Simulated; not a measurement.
A geometry optimisation was started from the structure below. H4HfO4 (intended: SMILES [OH][Hf]([OH])([OH])[OH]), H8 moved onto O1.

```xyz
9

O      0.0527     1.5202    -1.5071
Hf    -0.2193    -0.4312     0.2460
O     -1.7590     0.0488     1.7422
O     -0.9983    -2.2331    -1.3001
O      1.9527    -0.8497     0.9657
H     -0.8985     1.7666    -1.5248
H     -1.6697     0.3536     2.6624
H      1.0271     1.2756    -1.6834
H      2.5124    -1.4508     0.3992
```
Charge 0, spin multiplicity 1.

Problem. Describe the outcome of relaxing it with PBE0/def2-TZVP with def2 ECPs, restricted.

Solution. After 34 energy evaluations the energy has fallen by 186.6 kcal/mol and it keeps the bonding that the shown geometry already has, which is not the intended one. The end point (C1): minimum.

Final geometry:
```xyz
9

O     -0.0584     1.3342    -1.2327
Hf    -0.0977    -0.2904     0.3479
O     -1.1450     0.1450     1.9668
O     -0.9772    -1.2868    -0.8458
O      1.7649    -0.8855     0.6504
H     -0.4409     0.8081    -1.9522
H     -2.0210    -0.0556     2.2896
H      0.6789     1.8499    -1.5712
H      2.2965    -1.6188     0.3473
```

Another start of this set ends 44.9 kcal/mol lower at this level (the intended structure, SMILES [OH][Hf]([OH])([OH])[OH]; S4). Spin–orbit coupling is left out, which matters for heavy atoms. Bonds are judged by distance (1.2 times the sum of covalent radii, 1.32 for bridging hydrogen, 1.5 where pieces are held stiffly; atoms across a flat four-ring of two O, N, S or halogen bridges, and doubly bridged s-block atoms, are not joined).
